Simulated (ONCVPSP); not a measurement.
# What one change does to a pseudopotential (actinium, ONCV)

actinium, optimised norm-conserving Vanderbilt (ONCV), made with ONCVPSP 4.0.1 (PBE, scalar-relativistic). Core [Xe] 4f14 5d10, reference 6s2 6p6 6d1 7s1.75 7p0.25. Waves: 6s+7s: rc 2.95 bohr, ncon 4, nbas 8, qcut 4 1/bohr, 2 projectors; 6p+7p: rc 3.35 bohr, ncon 5, nbas 9, qcut 4.8 1/bohr, 2 projectors; 6d: rc 4.00 bohr, ncon 4, nbas 9, qcut 4.3 1/bohr, 2 projectors, debl 1.2 Ha; f scattering state at 0.1 Ha: rc 3.45 bohr, ncon 4, nbas 7, qcut 3.8 1/bohr, 2 projectors, debl 3.8 Ha. Local part: polynomial inside 2.55 bohr (lpopt 5, dvloc0 0 Ha). Core correction: polynomial model core, fcfact 0.65.

In the f channel the program set the typed energies aside and used -0.010, 3.790 Ha.

All-electron outer shells of the reference configuration (PBE, scalar-relativistic, ld1.x):

| shell | level (eV) | outermost node (bohr) | outermost maximum (bohr) |
| --- | --- | --- | --- |
| 5d | -80.47 | 0.45 | 0.86 |
| 6s | -40.93 | 0.84 | 1.45 |
| 6p | -20.45 | 0.95 | 1.75 |
| 7s | -4.15 | 1.90 | 3.76 |
| 6d | -2.50 | 1.17 | 2.65 |
| 7p | -1.35 | 2.40 | 5.20 |

Change: local potential polynomial inside 2.35 bohr (lpopt 5, dvloc0 6 Ha).

Cutoffs: the cutoffs (Ha) at which the residual kinetic energy of the hardest occupied pseudo-wave falls to 1 and 0.1 mHa per electron; they do not see the model core or the augmentation charge, which bear on the density cutoff. Errors are all-electron minus pseudo energies relative to the spin-unpolarised reference configuration.

Task: What does the change do?

Result: The potential gets neither clearly harder nor softer (5.0 Ha and 7.7 Ha → 5.0 Ha and 7.7 Ha); a bound ghost appears in p, s, which as a rule spoils a file; of the 4 tests that both files solve, the error grows in 1 and shrinks in 0 by more than 15 % and 0.3 meV (median size 3.8 → 4.2 meV). In the separable form a ghost depends on how the local part lies against the semilocal potential of the channel, so the choice of the local part can create or remove one.

| quantity | base | changed |
| --- | --- | --- |
| cutoff, loose | 5.0 Ha | 5.0 Ha |
| cutoff, tight | 7.7 Ha | 7.7 Ha |
| bound ghosts | none | s, p |
| GHOST(+) flags under 300 eV | none | none |
| error for 6s2 6p6 6d1 7s2 7p0, meV [ΔE -0.69 eV] | 0.0 | 0.0 |
| error for 6s2 6p6 6d1 7s1 7p0, meV [ΔE 5.56 eV] | -2.8 | -2.9 |
| error for 6s2 6p6 6d1 7s0 7p0, meV [ΔE 16.81 eV] | -13 | -13 |
| error for 6s2 6p6 6d0 7s2 7p1, meV [ΔE 0.73 eV] | -4.8 | -5.6 |
| s: phases at 2.99 bohr within 0.05 rad from the reference energy up to (Ha; the scan ends near 5) | 2.2 | 3.0 |
| p: phases at 3.41 bohr within 0.05 rad from the reference energy up to (Ha; the scan ends near 5) | 2.4 | 2.4 |
| d: phases at 4.06 bohr within 0.05 rad from the reference energy up to (Ha; the scan ends near 5) | 2.3 | 2.4 |
| f: phases at 3.49 bohr within 0.05 rad from the reference energy up to (Ha; the scan ends near 5) | 0.0 | 0.0 |
| rms error of d²Exc/dni dnj with the model core, mHa | 1.37 | 1.36 |

Base: The cutoffs count occupied waves only; projector 2 of the f channel, the hardest unoccupied one, needs 22 Ha at the loose tolerance. Changed file: The cutoffs count occupied waves only; projector 2 of the f channel, the hardest unoccupied one, needs 22 Ha at the loose tolerance. A true bound ghost makes a file unfit for plane-wave use even where its test errors are small: the radial tests pick states by their node count and pass the ghost by.

Run times: two timed runs behind this needed 6 s of wall time each, on one thread (processor not recorded).
